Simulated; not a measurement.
Gas-phase electronic energies from the program, PBE0-D4/def2-TZVP geometries. CCSD(T)/CBS adds triple-zeta CCSD(T) − MP2 to the extrapolated MP2 energy (def2 sets, frozen cores). This one scheme is used for every species. Functionals use def2-TZVPP. B3LYP here is the variant with VWN-RPA as its local correlation; programs differ in this. For Br outer-core shells are correlated without core-valence functions, which leaves a few kJ/mol of doubt a bond. Scalar relativity is left out up to krypton. One conformer a species, not always the lowest.

Reaction (ligand exchange at a B–C bond): `COB(F)[CH2][AlH2]` + HBr → `COB(F)Br` + `[CH3][AlH2]`

| level | ΔE (kcal/mol) | difference from CCSD(T)/CBS |
| --- | --- | --- |
| PBE-D4 | -11.1 | 0.0 |
| PBE0-D4 | -10.9 | 0.2 |
| B3LYP-D4 | -11.1 | 0.0 |
| ωB97M-V | -10.7 | 0.4 |
| B2PLYP | -12.0 | -0.9 |
| PBE | -11.8 | -0.7 |
| r2SCAN | -11.6 | -0.5 |
| PBE0 | -11.5 | -0.4 |
| B3LYP | -12.1 | -1.0 |
| HF/def2-TZVPP | -12.5 | -1.4 |
| MP2/def2-TZVPP | -11.8 | -0.7 |
| SCS-MP2/def2-TZVPP | -11.7 | -0.6 |
| CCSD(T)/def2-TZVPP | -10.6 | 0.5 |
| HF/def2-QZVPP | -12.4 | -1.3 |
| SCS-MP2/def2-QZVPP | -11.9 | -0.8 |
| HF/CBS(def2) | -12.4 | -1.3 |
| CCSD(T)/CBS | -11.1 | 0 |

Largest T1 diagnostic among the species: 0.012.

The D4 term adds +1.0 kcal/mol with B3LYP and +0.6 kcal/mol with PBE0; it sums over pairs of atoms, weighted by their polarisabilities, and B3LYP, whose exchange is more repulsive, gets the larger term.

CCSD(T)/CBS has its own doubt, a few kJ/mol and more with outer-core shells, so smaller differences from it don't rank the levels.

Wall times of runs on species here (2 to 13 atoms): PBE-D4/def2-TZVPP single point (4 runs), 0.55 to 3.7 s each on 2 to 4 threads; B97M-V/def2-TZVPP single point (3 runs), 1.4 to 7.5 s each on 2 to 4 threads; MP2/def2-QZVPP single point (2 runs), 24 to 35 s each on 4 threads; CCSD(T)/def2-QZVPP single point (2 runs), 6.5 s to 6.2 min each on 2 threads. They ran on AMD EPYC 7R13 or Arm Neoverse V1 (where recorded). Some hosts were shared, so the times are rough. The program was a development build.
